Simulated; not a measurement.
The numbers below are computed, except where a source is named.
No99+, configuration [He] 2s1.

Level of theory: Dirac Kohn-Sham, PBE, spin-unpolarised, spherical densities, finite nucleus; Fermi nuclear charge, rms radius 5.9 fm (estimated from 0.836 A^(1/3) + 0.57 fm) (a radial shooting solver on a logarithmic mesh with Libxc functionals).

Energy parts (hartree):
part                       energy
total                 -13922.9697
kinetic                20635.1087
electron-nucleus      -34695.6473
Hartree                  236.7582
exchange-correlation     -99.1893

Orbitals (lengths in bohr, moments of r in powers of bohr; <r^-3> diverges for s and p1/2; r(max) is where P^2 peaks; r(90%) holds 90 % of the orbital's charge):
\begin{tabular}{lrrrrrr}
orbital & occ. & eigenvalue (hartree) & r(90%) & <r^-3> & r(max) & <r^2> \\ \hline
1s1/2 & 2 & -6075.349 & 0.0217 & - & 0.006619 & 0.0001911 \\
2s1/2 & 1 & -1561.728 & 0.0735 & - & 0.04016 & 0.002585 \\
2p1/2 & 0 & -1552.181 & 0.0622 & - & 0.02732 & 0.001693 \\
2p3/2 & 0 & -1287.920 & 0.0763 & 58140 & 0.03712 & 0.002695 \\
3s1/2 & 0 & -657.5123 & 0.164 & - & 0.1073 & 0.01431 \\
\end{tabular}

The highest occupied level is 2s1/2 at -42497 eV. Summed over all electrons, <r^2> = 0.002967 bohr^2, which gives a Langevin (diamagnetic) susceptibility term of -0.00235 x 10^-6 cm^3/mol. The electron density at the nucleus is 1.242e+07 e/bohr^3. For comparison, the ionisation energy in NIST's Atomic Spectra Database is 42632 eV (theoretical). In exact Kohn-Sham theory the highest level is minus the ionisation energy, but local and semilocal functionals leave it too shallow, through self-interaction and a potential that decays too fast; potentials with the right tail come closer.

Beside tabulated values, note that spin-unpolarised runs miss the spin-polarisation part of the exchange energy of open shells.

Run time: the run behind this took 0.03 s of wall time on one thread (processor not recorded).
